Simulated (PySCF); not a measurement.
Species: TeF2Me2, C2H6F2Te.
Bonds: Te1–F2, Te1–F3, Te1–C4, Te1–C8. Hydrogens: H5, H6, H7 on C4; H9, H10, H11 on C8.

Level of theory: PBE0-D3(BJ)/def2-SVP geometry optimisation, gas phase, def2 core potentials past Kr in PySCF.

(1) How far are the bound atoms from Te1?

(2) List the angles at Te1.

(3) What is the shape at Te1?

(4) What are the other bond lengths?

(5) What are the rotational constants (commonest isotopes, rigid rotor)?

## Answers

(1) 4 atoms: F2 2.008 Å, F3 2.008 Å, C4 2.117 Å, C8 2.117 Å. The nearest atom not counted as bound is H10, at 2.65 Å (others tie with it).

(2) 
```tsv
angle	degrees	distance of the outer atoms (Å)
F2–Te1–F3	167.6	3.99
C4–Te1–C8	97.5	3.18
F2–Te1–C4	86.2	2.82
F3–Te1–C8	86.0	2.82
F2–Te1–C8	85.7	2.81
F3–Te1–C4	85.7	2.81
```

(3) Seesaw-shaped: angles from 85.7° to 167.6°; τ4 = (360° − α − β)/141° = 0.67 with α and β the two widest (0 for a square, 1 for a tetrahedron).

(4) C4–H5 and 5 like bonds 1.097 Å.

(5) A = 3733, B = 2437, C = 2126 MHz: an asymmetric top.

Point group: near C2v, missed by 0.20 Å at most; the miss may be what the optimiser left on a soft mode (C2 holds within 0.08 Å). Charge 0, singlet. Not checked by PBE0-D3(BJ)/def2-SVP frequencies.

The PBE0-D3(BJ)/def2-SVP geometry optimisation behind this (11 atoms in its input) took 35 s on one thread of AMD EPYC 7R13, with a peak memory of 0.45 GiB. The host was shared, so the time is rough.
